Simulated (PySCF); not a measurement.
Ranking problems on computed properties.

Species are written as SMILES; each is one conformer at its optimised geometry, gas phase, non-relativistic unless stated; the electronic structure was computed with PySCF and density fitting.

Dipoles, sizes and rotational constants follow the conformer. The torsions of the flexible species, by atom-mapped SMILES:
- `[CH3:1][CH2:2][C:3]1=[CH:4][PH:5]1`: C1–C2–C3–C4 -2°
- `[CH3:1][C:2](=[O:3])/[P:4]=[P:5]\[C:6]([F:7])([F:8])[F:9]`: C1–C2–P4–P5 -111°, P4–P5–C6–F7 163°
- `[CH3:1][C@@H:2]([C:3]#[N:4])[Si:5]([F:6])([F:7])[F:8]`: C1–C2–Si5–F6 58°
- `[CH:1]#[C:2][Si@H:3]([NH2:4])[C:5]([F:6])([F:7])[F:8]`: C2–Si3–C5–F6 -54°, H–N4–Si3–C2 67°, H–N4–Si3–C2 -84°
- `[CH3:1][CH2:2][CH2:3][C:4]#[P:5]`: C1–C2–C3–C4 65°
- `[H]/[N:1]=[CH:2]\[CH:3]=[CH:4]/[Si:5]([F:6])([F:7])[F:8]`: N1–C2–C3–C4 -178°, C3–C4–Si5–F6 -62°

Question: Rank by lowest triplet excitation (Tamm–Dancoff), highest first (TDA B3LYP/def2-SVPD at GFN2-xTB geometries).
A. `C(#N)C=C=O`
B. `C[C@@H](C#N)[Si](F)(F)F`
C. `CCC1=CP1`
D. `N[Si@H](C(F)(F)F)C#C`
E. `CC(=O)/P=P\C(F)(F)F`

Answer: B (6.41 eV), D (4.95 eV), C (4.00 eV), A (3.33 eV), E (2.04 eV).

By how much do the two ends of that ranking differ?

By 4.37 eV, between `C[C@@H](C#N)[Si](F)(F)F` and `CC(=O)/P=P\C(F)(F)F`.

Question: Rank by static isotropic polarisability, lowest first (B3LYP/def2-SVPD at GFN2-xTB geometries).
A. `F[Si]([C@@H](C)C#N)(F)F`
B. `CCC1=CP1`
C. `C#C[Si@H](N)C(F)(F)F`
D. `C(/P=P\C(F)(F)F)(=O)C`

Answer: A (60.2 au), C (70.2 au), B (72.5 au), D (95.0 au).

Question: Rank by HOMO–LUMO gap, lowest first (B3LYP/def2-SVPD at GFN2-xTB geometries).
A. `N#C[C@@H]([Si](F)(F)F)C`
B. `C(F)(F)([Si@@H](N)C#C)F`
C. `CC(=O)/P=P\C(F)(F)F`
D. `P1C=C1CC`

Answer: C (3.57 eV), D (6.08 eV), B (6.91 eV), A (8.82 eV).

By how much do the two ends of that ranking differ?

By 5.25 eV, between `C[C@@H](C#N)[Si](F)(F)F` and `CC(=O)/P=P\C(F)(F)F`.

Question: Rank by smallest rotational constant, highest first (GFN2-xTB).
A. `[SiH2]=S`
B. `CCCC#P`
C. `CC(=O)/P=P\C(F)(F)F`
D. `N#CC=C=O`

Answer: A (7.404 GHz), D (2.606 GHz), B (1.753 GHz), C (0.797 GHz).

By how much do the two ends of that ranking differ?

By 6.607 GHz, between `[SiH2]=S` and `CC(=O)/P=P\C(F)(F)F`.

Question: Rank by lowest singlet excitation, highest first (TDDFT B3LYP/def2-SVPD at GFN2-xTB geometries).
A. `P(=P/C(F)(F)F)/C(C)=O`
B. `CCC1=CP1`
C. `N#CC=C=O`
D. `[H]/N=C\C=C/[Si](F)(F)F`
E. `C[C@@H](C#N)[Si](F)(F)F`
F. `P1(C)C=C1C`
G. `C#C[Si@H](N)C(F)(F)F`

Answer: E (7.60 eV), G (5.84 eV), B (5.15 eV), F (4.99 eV), D (3.92 eV), C (3.63 eV), A (2.57 eV).

Question: Rank by dipole moment, highest first (B3LYP/def2-SVPD at GFN2-xTB geometries).
A. `[H]/N=C\C=C/[Si](F)(F)F`
B. `CC(=O)/P=P\C(F)(F)F`
C. `N#CC=C=O`
D. `CCC1PC=1`

Answer: A (3.79 D), C (3.60 D), B (3.08 D), D (1.96 D).

By how much do the two ends of that ranking differ?

By 1.83 D, between `[H]/N=C\C=C/[Si](F)(F)F` and `CCC1=CP1`.

Run times: 9 timed runs behind this (inputs of 4 to 12 atoms) needed 1.6 s to 1.9 min of wall time each (median 47 s), on one thread of various Arm Neoverse and Intel Xeon processors (where recorded). Some hosts were shared with other jobs.
